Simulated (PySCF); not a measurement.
Members of one series of related molecules.

All values: PBE0/pcSseg-1 (PySCF) at GFN2-xTB geometries, gas phase, one conformer each.

Problem. Rank by LUMO energy, lowest first.
A. `C[C@H](CF)[SiH]1SCCS1`
B. `F/C=C(/[SiH3])[SiH]1SCCS1`
C. `C/C(F)=C(\C)[SiH]1SCCS1`
D. `C/C(=C/Cl)[SiH]1SCCS1`
E. `F/C=C/[SiH]1SCCS1`

Solution. B (-1.12 eV), D (-0.94 eV), E (-0.62 eV), C (-0.46 eV), A (-0.28 eV).

Problem. Rank by HOMO energy, lowest first.
A. `C(/[SiH]1SCSCS1)(=C/F)C`
B. `C/C(F)=C(\C)[SiH]1SCCS1`
C. `C/C(=C\F)[SiH]1SC=CS1`
D. `CC(=C(F)F)[SiH]1SCCS1`
E. `CS/C(=C\F)[SiH]1SCCS1`

Solution. D (-7.10 eV), B (-6.85 eV), A (-6.72 eV), E (-6.36 eV), C (-6.23 eV).

Problem. Rank by the highest IAO charge on any atom, highest value first.
A. `C/C(=C/F)[SiH]1SCSCS1`
B. `S1CCS[SiH]1/C(C)=C\Cl`
C. `CS/C(=C\F)[SiH]1SCCS1`
D. `C/C(=C/F)S[SiH]1SCCS1`

Solution. C (+0.761 e), A (+0.745 e), B (+0.728 e), D (+0.669 e).

All values together:

```
                   SMILES                           change     formula  μ (D)  HOMO (eV)  LUMO (eV)  lowest IAO charge (e)  highest IAO charge (e)  lowest Hirshfeld charge (e)  highest Hirshfeld charge (e)
     C/C(=C\F)[SiH]1SCCS1                           parent   C5H9FS2Si   1.58      -7.06      -0.43             -0.423 (C)             +0.752 (Si)                   -0.120 (C)                   +0.302 (Si)
    C/C(=C/F)S[SiH]1SCCS1      S inserted into a C-Si bond   C5H9FS3Si   2.40      -6.73      -0.37             -0.415 (C)             +0.669 (Si)                   -0.115 (C)                   +0.254 (Si)
    C/C(=C/Cl)[SiH]1SCCS1                 F replaced by Cl  C5H9ClS2Si   1.81      -7.00      -0.94             -0.410 (C)             +0.728 (Si)                   -0.117 (C)                   +0.282 (Si)
    C/C(=C/F)[SiH]1SCSCS1       S inserted into a C-C bond   C5H9FS3Si   0.76      -6.72      -0.74             -0.439 (C)             +0.745 (Si)                   -0.114 (C)                   +0.285 (Si)
  C/C(F)=C(\C)[SiH]1SCCS1           H on C replaced by CH3  C6H11FS2Si   2.00      -6.85      -0.46             -0.451 (C)             +0.747 (Si)                   -0.127 (C)                   +0.294 (Si)
F/C=C(/[SiH3])[SiH]1SCCS1                 C replaced by Si  C4H9FS2Si2   0.94      -6.93      -1.12             -0.625 (C)             +0.741 (Si)                   -0.220 (C)                   +0.314 (Si)
    CC(=C(F)F)[SiH]1SCCS1             H on C replaced by F  C5H8F2S2Si   2.20      -7.10      -0.48             -0.414 (C)             +0.755 (Si)                   -0.140 (C)                   +0.296 (Si)
    C/C(=C\F)[SiH]1SCCCS1     CH2 inserted into a C-C bond  C6H11FS2Si   2.98      -6.85      -0.24             -0.421 (C)             +0.757 (Si)                   -0.119 (C)                   +0.289 (Si)
        F/C=C/[SiH]1SCCS1   terminal C group replaced by H   C4H7FS2Si   1.79      -7.11      -0.62             -0.516 (C)             +0.763 (Si)                   -0.181 (C)                   +0.310 (Si)
    C/C(=C\F)[SiH]1SC=CS1             C-C bond made double   C5H7FS2Si   0.51      -6.23      -0.54             -0.423 (C)             +0.759 (Si)                   -0.119 (C)                   +0.317 (Si)
    CS/C(=C\F)[SiH]1SCCS1       S inserted into a C-C bond   C5H9FS3Si   1.24      -6.36      -0.62             -0.501 (C)             +0.761 (Si)                   -0.147 (C)                   +0.291 (Si)
    C[C@H](CF)[SiH]1SCCS1  H2 added to a C-C multiple bond  C5H11FS2Si   2.01      -6.95      -0.28             -0.421 (C)             +0.743 (Si)                   -0.121 (C)                   +0.301 (Si)
```

Conformers: `[CH3:1]/[C:2](=[CH:3]\[F:4])[SiH:5]1[S:6][CH2:7][CH2:8][S:9]1` with C1–C2–Si5–S6 180°, C2–Si5–S6–C7 -139°, Si5–S6–C7–C8 47°, S6–C7–C8–S9 -60°, C7–C8–S9–Si5 37°; `[CH3:1]/[C:2](=[CH:3]/[F:4])[S:5][SiH:6]1[S:7][CH2:8][CH2:9][S:10]1` with C1–C2–S5–Si6 -145°, C2–S5–Si6–S7 156°, S5–Si6–S7–C8 -113°, Si6–S7–C8–C9 -37°, S7–C8–C9–S10 61°, C8–C9–S10–Si6 -47°; `[CH3:1]/[C:2](=[CH:3]/[Cl:4])[SiH:5]1[S:6][CH2:7][CH2:8][S:9]1` with C1–C2–Si5–S6 12°, C2–Si5–S6–C7 -114°, Si5–S6–C7–C8 -37°, S6–C7–C8–S9 60°, C7–C8–S9–Si5 -47°; `[CH3:1]/[C:2](=[CH:3]/[F:4])[SiH:5]1[S:6][CH2:7][S:8][CH2:9][S:10]1` with C1–C2–Si5–S6 -59°, C2–Si5–S6–C7 169°, Si5–S6–C7–S8 -68°, S6–C7–S8–C9 78°, C7–S8–C9–S10 -78°; `[CH3:1]/[C:2]([F:3])=[C:4](\[CH3:5])[SiH:6]1[S:7][CH2:8][CH2:9][S:10]1` with C2–C4–Si6–S7 131°, C4–Si6–S7–C8 112°, Si6–S7–C8–C9 36°, S7–C8–C9–S10 -61°, C8–C9–S10–Si6 49°; `[F:1]/[CH:2]=[C:3](/[SiH3:4])[SiH:5]1[S:6][CH2:7][CH2:8][S:9]1` with C2–C3–Si5–S6 -52°, C3–Si5–S6–C7 105°, Si5–S6–C7–C8 44°, S6–C7–C8–S9 -61°, C7–C8–S9–Si5 41°; `[CH3:1][C:2](=[C:3]([F:4])[F:5])[SiH:6]1[S:7][CH2:8][CH2:9][S:10]1` with C1–C2–Si6–S7 54°, C2–Si6–S7–C8 -139°, Si6–S7–C8–C9 48°, S7–C8–C9–S10 -60°, C8–C9–S10–Si6 35°; `[CH3:1]/[C:2](=[CH:3]\[F:4])[SiH:5]1[S:6][CH2:7][CH2:8][CH2:9][S:10]1` with C1–C2–Si5–S6 54°, C2–Si5–S6–C7 168°, Si5–S6–C7–C8 -59°, S6–C7–C8–C9 79°, C7–C8–C9–S10 -80°; `[F:1]/[CH:2]=[CH:3]/[SiH:4]1[S:5][CH2:6][CH2:7][S:8]1` with C2–C3–Si4–S5 113°, C3–Si4–S5–C6 -107°, Si4–S5–C6–C7 -40°, S5–C6–C7–S8 60°, C6–C7–S8–Si4 -44°; `[CH3:1]/[C:2](=[CH:3]\[F:4])[SiH:5]1[S:6][CH:7]=[CH:8][S:9]1` with C1–C2–Si5–S6 175°; `[CH3:1][S:2]/[C:3](=[CH:4]\[F:5])[SiH:6]1[S:7][CH2:8][CH2:9][S:10]1` with C1–S2–C3–C4 -6°, S2–C3–Si6–S7 158°, C3–Si6–S7–C8 143°, Si6–S7–C8–C9 -49°, S7–C8–C9–S10 60°, C8–C9–S10–Si6 -35°; `[CH3:1][C@H:2]([CH2:3][F:4])[SiH:5]1[S:6][CH2:7][CH2:8][S:9]1` with C1–C2–C3–F4 -68°, C1–C2–Si5–S6 -61°, C2–Si5–S6–C7 -116°, Si5–S6–C7–C8 -34°, S6–C7–C8–S9 60°, C7–C8–S9–Si5 -49°.

Problem. Give the shifts from the parent, `C/C(=C\F)[SiH]1SCCS1`.

Solution. 
```
                   SMILES  change in μ (D)  change in HOMO (eV)  change in LUMO (eV)
    C/C(=C/F)S[SiH]1SCCS1            +0.82                +0.33                +0.06
    C/C(=C/Cl)[SiH]1SCCS1            +0.23                +0.06                -0.51
    C/C(=C/F)[SiH]1SCSCS1            -0.82                +0.34                -0.31
  C/C(F)=C(\C)[SiH]1SCCS1            +0.42                +0.21                -0.03
F/C=C(/[SiH3])[SiH]1SCCS1            -0.64                +0.13                -0.69
    CC(=C(F)F)[SiH]1SCCS1            +0.62                -0.04                -0.05
    C/C(=C\F)[SiH]1SCCCS1            +1.40                +0.21                +0.19
        F/C=C/[SiH]1SCCS1            +0.21                -0.05                -0.19
    C/C(=C\F)[SiH]1SC=CS1            -1.07                +0.83                -0.11
    CS/C(=C\F)[SiH]1SCCS1            -0.34                +0.70                -0.19
    C[C@H](CF)[SiH]1SCCS1            +0.43                +0.11                +0.15
```

Run times: 12 timed runs behind this (PBE0/pcSseg-1 NMR shielding; inputs of 15 to 21 atoms) needed 37 s to 2.3 min of wall time each (median 85 s), on one thread of Arm Neoverse N1 or Arm Neoverse V2. The hosts were shared, so the times are rough.
